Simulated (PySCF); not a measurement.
Isomers C6H6FNO2:

A. SMILES CO/C=C(/C#N)O/C=C/F
B. SMILES COc1cc(F)cc[n+]1[O-]
C. SMILES N#C[C@@H]1OC[C@@]12CO[C@H]2F
D. `O=CN[C@@H]1C=COC=C1F`
E. `InChI=1S/C6H6FNO2/c1-2-5(7)6(9)10-4-3-8/h2H,4H2,1H3/b5-2-`

Spectrum 1. ¹H NMR (400 MHz, computed): δ 7.67 (m, 1H), 7.36 (m, 1H), 6.38 (s, 1H), 4.20 (s, 3H). ¹³C{¹H} NMR (computed): δ 151.6 (CH), 150.6 (CH), 141.9 (CH), 118.6 (C), 118.4 (C), 61.1 (CH3).

Spectrum 2. ¹H NMR (400 MHz, computed): δ 6.81 (m, 1H), 5.00 (s, 2H), 2.14 (d, 3H). ¹³C{¹H} NMR (computed): δ 167.1 (C), 158.1 (C), 131.6 (CH), 119.4 (C), 49.2 (CH2), 14.0 (CH3).

Spectrum 3. ¹H NMR (400 MHz, computed): δ 8.19 (m, 1H), 6.63 (m, 1H), 6.62 (m, 1H), 4.89 (s, 3H). ¹³C{¹H} NMR (computed): δ 167.6 (C), 164.2 (C), 147.6 (CH), 111.2 (CH), 109.1 (CH), 61.9 (CH3).

Spectrum 4. ¹H NMR (400 MHz, computed): δ 6.08 (m, 1H), 5.17 (m, 1H), 5.09 (m, 1H), 4.89 (s, 1H), 4.79 (m, 1H), 4.79 (m, 1H). ¹³C{¹H} NMR (computed): δ 119.7 (CH), 119.4 (C), 80.5 (CH2), 78.8 (CH2), 71.3 (CH), 50.8 (C).

Spectrum 5. ¹H NMR (400 MHz, computed): δ 8.21 (d, 1H), 7.22 (m, 1H), 6.73 (d, 1H), 6.13 (m, 1H), 5.28 (m, 1H), 4.61 (br, 1H). ¹³C{¹H} NMR (computed): δ 159.4 (CH), 157.6 (C), 148.9 (CH), 137.4 (CH), 110.2 (CH), 41.4 (CH).

Method: GFN2-xTB structure, GIAO PBE0/pcSseg-1 shieldings, in PySCF (one conformer, non-relativistic Hamiltonian, equivalent nuclei averaged, gas phase).

δ = σ(ref) − σ, references computed at the same level: ¹H (σ = 31.72 ppm), ¹³C (σ = 186.93 ppm) against TMS. Splittings of carbon signals by F and P are missing where no couplings were computed. Where no couplings were computed, multiplicities follow the n + 1 count of equivalent neighbours, and m marks all less simple cases (inequivalent or close neighbours, rings, F or P nearby). Acid and N–H amide carbonyl carbons lie up to 10 ppm further downfield in solution (hydrogen bonding). Shifts are as computed. Against solution values, carbons near 30 ppm lie about +3 ppm off and those near 130 ppm about +5 ppm. Of 1211 compounds with measured shifts, 218 miss one by over three times the rms of a fit or turn the order of signals round; such compounds aren't used in these exercises. OH and NH positions are gas-phase values without hydrogen bonding to other molecules.

Task: Match each spectrum to its structure.

Result: 1–A, 2–E, 3–B, 4–C, 5–D.

- Spectrum 1 (A): 6 ¹³C signals; δC 151.6 is an alkene carbon bearing oxygen; δC 141.9 is an alkene carbon bearing oxygen.
- Spectrum 2 (E): 6 ¹³C signals; δC 167.1 is an ester carbonyl carbon; δC 158.1 is an α carbon of a C=C–C=O unit.
- Spectrum 3 (B): 6 ¹³C signals; δC 167.6 is an aromatic carbon bearing fluorine; δC 164.2 is an aromatic carbon bearing oxygen.
- Spectrum 4 (C): 6 ¹³C signals; δC 119.7 is an sp3 CH bonded to F and O; δC 119.4 is a nitrile carbon.
- Spectrum 5 (D): 6 ¹³C signals; δC 159.4 is an amide carbonyl carbon; δC 148.9 is an alkene carbon bearing oxygen.

Timing: 5 timed runs behind this (PBE0/pcSseg-1 NMR shielding; inputs of 16 atoms) needed 27 to 75 s of wall time each (median 45 s), on one thread of various Arm Neoverse and Intel Xeon processors (where recorded). Some hosts were shared with other jobs.
